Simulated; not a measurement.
Problem. These are the eigenvalues of the occupied orbitals of an atom or ion with whole-number occupations (Ry). Calculated with a radial shooting solver on a logarithmic mesh with Libxc functionals: non-relativistic Kohn-Sham, PBE, spin-polarised, spherical densities, point nucleus.

| orbital | eigenvalue |
|---|---|
| 1s down | -9500.622 |
| 1s up | -9500.620 |
| 2s up | -1821.022 |
| 2s down | -1820.929 |
| 2p up | -1773.503 |
| 2p down | -1773.449 |
| 3s up | -593.9445 |
| 3s down | -592.6155 |
| 3p up | -570.4855 |
| 3p down | -569.2884 |
| 3d up | -526.8440 |
| 3d down | -526.0008 |
| 4s up | -261.8095 |
| 4s down | -260.7606 |
| 4p up | -250.6120 |
| 4p down | -249.5384 |
| 4d up | -230.0328 |
| 4d down | -228.8640 |
| 4f up | -202.6654 |

Which element is it, and in what charge state? The configuration may be excited. Open shells, if any, are filled with parallel spins first.

Solution. Z = 103, lawrencium, charge +50: Lr50+ in [Kr] 4d10 4f7. The list shows which subshells hold electrons but not how many an open one holds; the 1s level, -4750.3 hartree, gives Z - s = 97.5 by -(Z - s)^2/2, which with screening narrows Z to a few neighbours, and the depths of the outer levels then fix element, charge and occupations together.

The calculation behind this took 0.16 s (wall time) on one thread (processor not recorded).
